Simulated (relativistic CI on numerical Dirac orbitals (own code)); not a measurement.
**Po2+: what numerical and physical settings do to a radial Dirac CI calculation**

Reference input:

```
atom Po  Z=84  charge=2  electrons=82
nucleus A=209  rms_radius_fm=5.5628
hamiltonian dirac-coulomb  breit=on  qed=on  c_scale=1
orbitals kli  potential=per-configuration
slater_scale 1
correlation none
mixing on
grid step=0.0125 r_max=86.5
scf mixing=0.4 start=green max_iterations=150 tolerance=2e-08 node_fill=0.05
configurations
  [Xe] 4f14 5d10 6s2 6p2
  [Xe] 4f14 5d10 6s 6p3
  [Xe] 4f14 5d10 6s2 6p 6d
end
```

Computed lowest total energy -22184.43080 Ha, first excitation 18768.2 cm⁻¹, 36 SCF steps. Runs with settings changed; * marks those that are bad on purpose:

| Changed | Outcome | Lowest level | ΔE (Ha) | First excitation (cm⁻¹) | SCF steps | Message |
| --- | --- | --- | --- | --- | --- | --- |
| node fill of the KLI weights 0.2 | converged | 6s2 6p2 3P_0 | -0.00547 | 19287.5 | 36 |  |
| SCF mixing 0.9, iteration limit 30 | converged | 6s2 6p2 3P_0 | 1.17e-09 | 18768.2 | 33 |  |
| Slater scale 0.6, SCF mixing 0.9 | converged | 6s2 6p2 3P_0 | 0.000356 | 20734.8 | 33 |  |
| node fill of the KLI weights 5 * | converged | 6s2 6p2 3P_0 | 1 | 23512.2 | 36 |  |

With so few configurations and no correlation, terms lie too far apart (by 10 to 50 % near neutrality), their order can be wrong, and levels of other configurations are missing.
